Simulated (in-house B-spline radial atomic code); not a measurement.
Orbital energies and mean radii along the 5-electron series, configuration [He] 2s2 2p1. The effective charge is n√(-2ε), a non-relativistic measure. Computed with a B-spline radial code for spherical atoms: Dirac-Hartree-Fock, average of the configuration, finite nuclei.

For ions that NIST doesn't list, the configuration is carried over from the isoelectronic series.

```
   ion    Z  energy of 1s1/2 (Eh)  mean radius of 1s1/2 (bohr)  energy of 2s1/2 (Eh)  mean radius of 2s1/2 (bohr)  energy of 2p1/2 (Eh)  mean radius of 2p1/2 (bohr)  energy of 2p3/2 (Eh)  mean radius of 2p3/2 (bohr)  effective charge of 1s1/2
 Cm91+   96              -5216.63                     0.012756              -1310.16                     0.051253              -1297.44                     0.040989              -1109.48                     0.050907                     102.14
 Bk92+   97               -5348.8                     0.012552              -1345.21                     0.050419              -1332.22                     0.040256               -1134.2                     0.050314                     103.43
 Cf93+   98              -5483.55                     0.012351              -1381.02                     0.049598               -1367.8                     0.039533              -1159.22                     0.049734                     104.72
 Es94+   99              -5621.07                     0.012153              -1417.65                     0.048788               -1404.2                      0.03882              -1184.55                     0.049165                     106.03
 Fm95+  100              -5761.28                     0.011957              -1455.11                      0.04799              -1441.43                     0.038115              -1210.17                     0.048607                     107.34
 Md96+  101              -5904.47                     0.011764              -1493.44                     0.047203              -1479.55                      0.03742              -1236.09                      0.04806                     108.67
 No97+  102                     ?                            ?                     ?                            ?                     ?                            ?                     ?                            ?                          ?
 Lr98+  103               -6199.6                     0.011385              -1572.77                     0.045662              -1558.53                     0.036053              -1288.84                     0.046996                     111.35
 Rf99+  104                     ?                            ?                     ?                            ?                     ?                            ?                     ?                            ?                          ?
Db100+  105              -6507.45                     0.011015              -1655.94                     0.044159              -1641.43                     0.034716              -1342.81                     0.045971                     114.08
Sg101+  106              -6666.32                     0.010833              -1699.05                     0.043422              -1684.45                     0.034058              -1370.25                     0.045473                     115.47
Bh102+  107              -6828.64                     0.010653              -1743.22                     0.042693              -1728.57                     0.033407              -1398.01                     0.044983                     116.86
Hs103+  108              -6994.62                     0.010475               -1788.5                     0.041972              -1773.83                     0.032761              -1426.07                     0.044502                     118.28
Mt104+  109              -7163.79                       0.0103              -1834.83                     0.041262              -1820.28                     0.032121              -1454.44                      0.04403                      119.7
Ds105+  110              -7336.87                     0.010126              -1882.36                     0.040559              -1867.99                     0.031487              -1483.13                     0.043566                     121.14
Rg106+  111              -7514.17                    0.0099526              -1931.19                     0.039862              -1917.02                     0.030857              -1512.12                     0.043109                     122.59
Cn107+  112              -7695.34                    0.0097816              -1981.26                     0.039174              -1967.42                     0.030232              -1541.44                     0.042661                     124.06
Fl109+  114                     ?                            ?                     ?                            ?                     ?                            ?                     ?                            ?                          ?
Mc110+  115              -8264.99                    0.0092771              -2139.74                     0.037148              -2127.59                     0.028382              -1631.28                      0.04136                     128.57
Lv111+  116              -8463.91                    0.0091118              -2195.47                     0.036486              -2184.22                     0.027772              -1661.87                      0.04094                     130.11
Ts112+  117              -8667.93                    0.0089475              -2252.82                     0.035829              -2242.65                     0.027165              -1692.78                     0.040527                     131.67
Og113+  118              -8877.03                    0.0087844              -2311.82                     0.035179              -2302.96                     0.026561              -1724.01                     0.040121                     133.24
```

Q: Fill in the row of No97+.

A: energy of 1s1/2 (Eh): -6050.61; mean radius of 1s1/2 (bohr): 0.011573; energy of 2s1/2 (Eh): -1532.66; mean radius of 2s1/2 (bohr): 0.046427; energy of 2p1/2 (Eh): -1518.57; mean radius of 2p1/2 (bohr): 0.036732; energy of 2p3/2 (Eh): -1262.31; mean radius of 2p3/2 (bohr): 0.047523; effective charge of 1s1/2: 110.01.

Q: Fill in the row of Rf99+.

A: energy of 1s1/2 (Eh): -6351.91; mean radius of 1s1/2 (bohr): 0.011199; energy of 2s1/2 (Eh): -1613.86; mean radius of 2s1/2 (bohr): 0.044906; energy of 2p1/2 (Eh): -1599.48; mean radius of 2p1/2 (bohr): 0.035381; energy of 2p3/2 (Eh): -1315.67; mean radius of 2p3/2 (bohr): 0.046479; effective charge of 1s1/2: 112.71.

Q: Fill in the row of Fl109+.

A: energy of 1s1/2 (Eh): -8070.49; mean radius of 1s1/2 (bohr): 0.0094441; energy of 2s1/2 (Eh): -2085.45; mean radius of 2s1/2 (bohr): 0.037817; energy of 2p1/2 (Eh): -2072.62; mean radius of 2p1/2 (bohr): 0.028995; energy of 2p3/2 (Eh): -1601.02; mean radius of 2p3/2 (bohr): 0.041786; effective charge of 1s1/2: 127.05.

Q: How does the screening of 1s1/2 change?

A: Z less the effective charge goes from -6.14 at Z = 96 to -15.24 at Z = 118.

Run times: 22 timed runs behind this took 0.21 to 0.67 s of wall time each (median 0.39 s), on one thread (processor not recorded).
